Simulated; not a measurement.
Species: GeHF, charge 0, singlet. The singlet is the ground state, as in other simple germylenes. GeHF (SMILES [F][GeH]).
B3LYP-D3(BJ)/def2-TZVP minimum from the program:
```xyz
3

Ge    -0.1260    -0.2232     0.2785
H     -0.9771    -1.0422    -0.8228
F      0.5567     0.9092    -0.8988
```

Total energies in cc-pVQZ, 12 correlated electrons, 15 frozen orbitals. Radicals and triplets start from unrestricted determinants; spin-orbit coupling is neglected. Correlated methods leave the cores frozen (noble-gas shells, and filled d and f shells in the p block). No relativity. The restricted determinant of HFGe ([F][GeH], singlet) is unstable towards broken spin symmetry in at least one set run.

```
method    program  energy (Eh)  minus CCSDT(Q) (mEh)
--------  -------  -----------  --------------------
HF        unnamed  -2175.48332                408.80
MP2       unnamed  -2175.86688                 25.25
CCSD      unnamed  -2175.87785                 14.28
CCSD(T)   unnamed  -2175.89119                  0.94
CCSDT(Q)  unnamed  -2175.89213                  0.00
```

Rough core times of the program's runs on a shared machine: CCSD(T) under 20 s, CCSDT(Q) 20 min.
